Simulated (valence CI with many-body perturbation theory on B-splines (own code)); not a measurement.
## Fm LXXIX: what the settings do

Computed by relativistic CI+MBPT: four valence electrons over a frozen Dirac-Fock core [Ar], a basis of 6 s, 6 p, 5 d, 5 f, 1 g functions for each j, with the one-electron correlation potential Σ1 (screened to all orders), the two-electron term Σ2, the three-electron term Σ3, Breit, model QED; selected single and double excitations, second order for the rest, scaled by the run's own slope (own B-spline code, finite nucleus).

The last digits are not significant, and no measured levels were compared; by estimate large intervals hold to a few tenths of a per cent, small ones and those within an open d or f shell to about a per cent. Only levels of the ground parity were solved; by the run's estimate the other parity begins above the list, which can be wrong where configurations are misplaced.

The reference run has the lowest level (3d3/2^4) J=0 and an ionisation energy of 10662.5 eV. Its largest variational space holds 5072 state functions.

Levels are named by their leading jj configuration (3d3/2^4 stands for four electrons in 3d with j = 3/2), which in mixed levels can hold well under half, so a name can repeat and another be missing.

Changed runs:
A. averaging of valence orbitals over low configurations on → off
B. box radius (bohr) 1.4507 → 1.52; core polarisation of operators on → off
C. scale of Σ2 1 → 0.8
D. scale of Σ1 1 → -1 (bad on purpose)

Excitation energies of the reference run in cm⁻¹, and shifts in cm⁻¹:

```json
{"Level": "(3d3/2^3 3d5/2) J=1", "Reference": "2308310", "A": "+77", "B": "0", "C": "-1526", "D": "-11127"}
{"Level": "(3d3/2^3 3d5/2) J=4", "Reference": "2427880", "A": "+48", "B": "0", "C": "-1503", "D": "-11146"}
{"Level": "(3d3/2^3 3d5/2) J=2", "Reference": "2496850", "A": "+18", "B": "0", "C": "-874", "D": "-11239"}
{"Level": "(3d3/2^3 3d5/2) J=3", "Reference": "2529840", "A": "+15", "B": "0", "C": "-960", "D": "-11241"}
{"Level": "Ionisation energy (eV)", "Reference": "10662.5", "A": "+0.024", "B": "0", "C": "-1.9", "D": "-5.8"}
```

No effect on these energies: B.

Timing: 4 timed runs behind this took 11 to 13 s of wall time each, on one thread of Arm Neoverse V2. The hosts were shared, so the times are rough.
